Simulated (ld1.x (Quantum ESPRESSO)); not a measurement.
**Logarithmic derivatives: copper, PAW**

* Element: Cu (Z = 29)
* Generator: ld1.x (Quantum ESPRESSO) 7.5
* Type: PAW
* Functional: LDA (PZ)
* Relativity: scalar-relativistic
* Frozen core: [Ne]
* Valence charge: 19
* Reference configuration: 3s2 3p6 3d9 4s0 4p0 (charge +2)
* Partial waves: 3s (bound): rcut 0.95, rcutus 1.00 bohr; 4s (bound, empty): rcut 0.95, rcutus 1.00 bohr; 3p (bound): rcut 1.15, rcutus 1.50 bohr; 4p (bound, empty): rcut 1.15, rcutus 1.50 bohr; 3d (bound): rcut 1.20, rcutus 1.70 bohr; 3d channel at 1 Ry: rcut 1.20, rcutus 1.70 bohr
* Local potential: all-electron potential smoothed inside 1.35 bohr (lloc = -1)
* Core correction: Bessel-smoothed model core, default radius (core density twice the valence density)
* Augmentation charge: BESSEL, radius 0.90 bohr

The phase is arctan(r·u′/u) with u = r·R(r), unwrapped; energies in Ry, scanned from -12 to 5 Ry. A pole is an energy at which the radial function vanishes at the test radius. The pseudo phase is shifted by a multiple of π to meet the all-electron one at the reference energy, and phase errors are pseudo minus all-electron; the curves can meet again beyond the range given. Levels narrower than the energy grid can be missing from the lists of poles.

```tsv
channel	radius (bohr)	reference energy (Ry)	poles, all-electron	poles, pseudo	unbroken range about the reference energy with phases within 0.05 rad	phase error 1 Ry above the reference energy (rad)
s	1.85	-1.66	-10.22, 3.65	-10.22, 3.65	the whole range	-0.000
p	1.85	-1.13	-7.07	-7.07, 4.57	the whole range	-0.006
d	1.85	-2.20	-1.83	-1.83	below 2.4	+0.004
```

Phases in the d channel:

```tsv
E (Ry)	all-electron	pseudo
-12.00	1.407	1.411
-11.52	1.403	1.408
-11.04	1.399	1.404
-10.56	1.395	1.399
-10.08	1.390	1.395
-9.60	1.385	1.390
-9.12	1.379	1.385
-8.64	1.373	1.379
-8.16	1.366	1.372
-7.68	1.358	1.364
-7.20	1.350	1.356
-6.72	1.340	1.346
-6.24	1.328	1.335
-5.76	1.315	1.322
-5.28	1.298	1.305
-4.80	1.277	1.284
-4.32	1.249	1.257
-3.84	1.207	1.215
-3.36	1.134	1.143
-2.88	0.951	0.962
-2.40	-0.227	-0.220
-1.92	-1.512	-1.510
-1.44	-1.718	-1.714
-0.96	-1.814	-1.810
-0.48	-1.889	-1.886
0.00	-1.969	-1.967
0.48	-2.070	-2.069
0.96	-2.217	-2.217
1.44	-2.457	-2.454
1.92	-2.866	-2.847
2.40	-3.430	-3.380
2.88	-3.900	-3.835
3.36	-4.179	-4.117
3.84	-4.343	-4.284
4.32	-4.447	-4.391
4.80	-4.519	-4.464
```

The run behind this took 2.7 s of wall time on one thread (processor not recorded).
